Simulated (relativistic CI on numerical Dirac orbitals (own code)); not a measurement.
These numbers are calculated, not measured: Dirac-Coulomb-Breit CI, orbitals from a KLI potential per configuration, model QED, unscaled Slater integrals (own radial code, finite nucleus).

The strongest absorption lines from the ground level of an ion, among the configurations computed and to levels below about 5330 eV (vacuum wavelength in Å, gf): 2.4381 (5), 2.4450 (5.5), 2.4451 (6.7), 2.4545 (1.3), 2.4558 (1.6), 2.7782 (1), 3.0415 (0.59), 13.067 (0.69).

Which ion is it?
A. Ds83+
B. Cf71+
C. Rf75+
D. Rf77+

D. Rf77+ has 27 electrons and the ground level 3s2 3p6 3d9 2D_5/2; the strongest line goes to 3s2 3p6 3d8 4f 2D°_5/2. The pattern of lines fixes the number of electrons, and along that sequence the line energies rise steadily with the charge (about as its square where n changes within one kind of shell, about linearly where n is kept but much faster in heavy ions where fine structure, which grows about as Z⁴, sets the gap, and irregularly where shells cross), which fixes Z. Configurations outside the model, such as inner-shell arrays, can give stronger lines. At this charge energies of transitions that change n are usually good to better than 1 %, and those within a shell (Δn = 0) to a few per cent.

LS names give the leading component of a level, which can be under half, so a name can repeat, a term be missing and a line seem to break the LS rules.

Cost: the run behind this needed 1.6 s of wall time on one thread (processor not recorded).
